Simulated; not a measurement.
Results of a calculation; reference values are marked as such.
Problem. Species: Cn I. Configuration: [Rn] 5f14 6d9 7s2 7p1 (a chosen configuration; the ground configuration is not known). Level of theory: non-relativistic Kohn-Sham, r2SCAN, spin-polarised, spherical densities, point nucleus; open shells are filled with parallel spins first (spin-orbit coupling, left out, can overturn this in heavy ions); meta-GGA in the generalised Kohn-Sham scheme; relativity is left out, which matters for an element this heavy (a radial shooting solver on a logarithmic mesh with Libxc functionals). Some entries of the table are withheld. Estimate them.

orbital,occ.,eigenvalue (hartree),<1/r> (bohr^-1),r(max) (bohr)
1s up,1,-5558.920,111.4,0.008960
1s down,1,-5558.920,111.4,0.008960
2s up,1,-1005.233,26.65,0.04821
2s down,1,-1005.230,26.65,0.04821
2p up,3,-978.5279,26.70,0.03724
2p down,3,-978.5256,26.70,0.03724
3s up,1,-271.4350,10.69,0.1287
3s down,1,-271.4343,10.69,0.1287
3p up,3,-257.8308,10.66,0.1201
3p down,3,-257.8300,10.66,0.1201
3d up,5,-232.4194,10.62,0.09298
3d down,5,-232.4177,10.62,0.09298
4s up,1,-76.88078,5.042,0.2736
4s down,1,-76.87999,5.042,0.2736
4p up,3,-70.15280,4.971,0.2690
4p down,3,-70.15165,4.971,0.2690
4d up,5,-57.51866,4.842,0.2550
4d down,5,-57.51678,4.842,0.2550
4f up,7,-39.76326,4.663,0.2093
4f down,7,-39.76130,4.663,0.2093
5s up,1,-19.01925,2.480,0.5356
5s down,1,-19.01574,2.479,0.5356
5p up,3,-16.05264,2.398,0.5436
5p down,3,-16.04917,2.397,0.5437
5d up,5,-10.66176,2.225,0.5605
5d down,5,-10.65806,2.225,0.5605
5f up,7,-3.77246,1.896,0.5949
5f down,7,-3.76703,1.897,0.5949
6s up,1,-3.16062,1.119,1.081
6s down,1,-3.13590,1.121,1.080
6p up,3,-2.17788,1.027,1.147
6p down,3,-2.15117,1.028,1.146
6d up,5,-0.63518,0.7980,1.353
6d down,4,-0.60559,0.7991,1.352
7s up,1,-0.26662,0.3898,2.702
7s down,1,-0.23447,0.3928,2.696
7p up,1,-0.10581,0.3038,(1)
7p down,0,-0.06706,0.3184,(2)

Solution. 
(1) 7p up r(max) (bohr): 3.330
(2) 7p down r(max) (bohr): 3.278

Run time: the calculation behind this took 0.26 s of wall time on one thread (processor not recorded).
